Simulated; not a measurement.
Results at the PBE0-D4/def2-TZVP geometry: LUMO energy (PBE0/def2-TZVPP) 1.16 eV; zero-point energy (PBE0-D4/def2-TZVP) 290.3 kJ/mol; HOMO energy (PBE0/def2-TZVPP) -5.95 eV.

Task: Which molecule gave them?
A. `Cc1cc[nH]c1`
B. `[C-]#[N+]C`
C. `C1CSCS1`
D. `BrC(Br)Br`

Result: A. The others give `C1CSCS1`: 0.05, 227.2, -6.45; `BrC(Br)Br`: -1.80, 47.7, -8.12; `[C-]#[N+]C`: 0.72, 119.0, -8.69.

Wall times of runs on species here: PBE0-D4/def2-TZVP vibrational analysis (4 runs), 14 s to 3.7 min each. They ran on 4 threads of Arm Neoverse V1 or Intel Xeon Platinum 8488C. Shared hosts; development build.
